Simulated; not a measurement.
Am1.9+, configuration [Rn] 5f7 7s(up 0.1, down 0) (fractional occupations, a model configuration).

Method: scalar-relativistic Kohn-Sham, BLYP, spin-polarised, spherical densities, point nucleus; open shells are filled with parallel spins first (spin-orbit coupling, left out, can overturn this in heavy ions); computed with a radial shooting solver on a logarithmic mesh with Libxc functionals.

Energy parts (eV):
total: -826990.88
kinetic: 988433.14
electron-nucleus: -2106976.10
Hartree: 305205.68
exchange-correlation: -13653.59

Orbitals (lengths in bohr, moments of r in powers of bohr; r(max) is where P^2 peaks):
[
 {"orbital": "1s up", "occ.": "1", "eigenvalue (eV)": "-125683.6", "r(max)": "0.007639", "<1/r>": "130.7"},
 {"orbital": "1s down", "occ.": "1", "eigenvalue (eV)": "-125683.6", "r(max)": "0.007639", "<1/r>": "130.7"},
 {"orbital": "2s up", "occ.": "1", "eigenvalue (eV)": "-23800.14", "r(max)": "0.04588", "<1/r>": "30.79"},
 {"orbital": "2s down", "occ.": "1", "eigenvalue (eV)": "-23800.12", "r(max)": "0.04588", "<1/r>": "30.79"},
 {"orbital": "2p up", "occ.": "3", "eigenvalue (eV)": "-19522.34", "r(max)": "0.03962", "<1/r>": "25.17"},
 {"orbital": "2p down", "occ.": "3", "eigenvalue (eV)": "-19522.32", "r(max)": "0.03962", "<1/r>": "25.17"},
 {"orbital": "3s up", "occ.": "1", "eigenvalue (eV)": "-6079.009", "r(max)": "0.1302", "<1/r>": "11.31"},
 {"orbital": "3s down", "occ.": "1", "eigenvalue (eV)": "-6078.287", "r(max)": "0.1302", "<1/r>": "11.31"},
 {"orbital": "3p up", "occ.": "3", "eigenvalue (eV)": "-4901.819", "r(max)": "0.1339", "<1/r>": "9.738"},
 {"orbital": "3p down", "occ.": "3", "eigenvalue (eV)": "-4901.061", "r(max)": "0.1339", "<1/r>": "9.738"},
 {"orbital": "3d up", "occ.": "5", "eigenvalue (eV)": "-3936.218", "r(max)": "0.1096", "<1/r>": "9.000"},
 {"orbital": "3d down", "occ.": "5", "eigenvalue (eV)": "-3935.625", "r(max)": "0.1096", "<1/r>": "9.001"},
 {"orbital": "4s up", "occ.": "1", "eigenvalue (eV)": "-1585.762", "r(max)": "0.2893", "<1/r>": "4.943"},
 {"orbital": "4s down", "occ.": "1", "eigenvalue (eV)": "-1585.287", "r(max)": "0.2894", "<1/r>": "4.942"},
 {"orbital": "4p up", "occ.": "3", "eigenvalue (eV)": "-1202.064", "r(max)": "0.3110", "<1/r>": "4.304"},
 {"orbital": "4p down", "occ.": "3", "eigenvalue (eV)": "-1201.669", "r(max)": "0.3111", "<1/r>": "4.304"},
 {"orbital": "4d up", "occ.": "5", "eigenvalue (eV)": "-835.2124", "r(max)": "0.3138", "<1/r>": "3.888"},
 {"orbital": "4d down", "occ.": "5", "eigenvalue (eV)": "-834.7768", "r(max)": "0.3138", "<1/r>": "3.887"},
 {"orbital": "4f up", "occ.": "7", "eigenvalue (eV)": "-452.7631", "r(max)": "0.2708", "<1/r>": "3.548"},
 {"orbital": "4f down", "occ.": "7", "eigenvalue (eV)": "-452.0680", "r(max)": "0.2709", "<1/r>": "3.548"},
 {"orbital": "5s up", "occ.": "1", "eigenvalue (eV)": "-366.1746", "r(max)": "0.5965", "<1/r>": "2.250"},
 {"orbital": "5s down", "occ.": "1", "eigenvalue (eV)": "-363.8581", "r(max)": "0.5956", "<1/r>": "2.258"},
 {"orbital": "5p up", "occ.": "3", "eigenvalue (eV)": "-246.0245", "r(max)": "0.6652", "<1/r>": "1.928"},
 {"orbital": "5p down", "occ.": "3", "eigenvalue (eV)": "-242.9896", "r(max)": "0.6636", "<1/r>": "1.936"},
 {"orbital": "5d up", "occ.": "5", "eigenvalue (eV)": "-124.7577", "r(max)": "0.7481", "<1/r>": "1.606"},
 {"orbital": "5d down", "occ.": "5", "eigenvalue (eV)": "-121.0787", "r(max)": "0.7455", "<1/r>": "1.614"},
 {"orbital": "5f up", "occ.": "7", "eigenvalue (eV)": "-16.2951", "r(max)": "0.9591", "<1/r>": "1.026"},
 {"orbital": "5f down", "occ.": "0", "eigenvalue (eV)": "-12.7409", "r(max)": "0.9590", "<1/r>": "0.9909"},
 {"orbital": "6s up", "occ.": "1", "eigenvalue (eV)": "-64.7742", "r(max)": "1.262", "<1/r>": "0.9576"},
 {"orbital": "6s down", "occ.": "1", "eigenvalue (eV)": "-61.2160", "r(max)": "1.267", "<1/r>": "0.9463"},
 {"orbital": "6p up", "occ.": "3", "eigenvalue (eV)": "-36.4437", "r(max)": "1.522", "<1/r>": "0.7492"},
 {"orbital": "6p down", "occ.": "3", "eigenvalue (eV)": "-33.7883", "r(max)": "1.540", "<1/r>": "0.7310"},
 {"orbital": "7s up", "occ.": "0.1", "eigenvalue (eV)": "-14.5648", "r(max)": "3.094", "<1/r>": "0.3649"},
 {"orbital": "7s down", "occ.": "0", "eigenvalue (eV)": "-13.9522", "r(max)": "3.188", "<1/r>": "0.3534"}
]

The highest occupied level is 7s up at -14.565 eV. The density falls to 0.001 e/bohr^3 at r = 3.78 bohr.

Timing: the run behind this took 0.38 s (wall time) on one thread (processor not recorded).
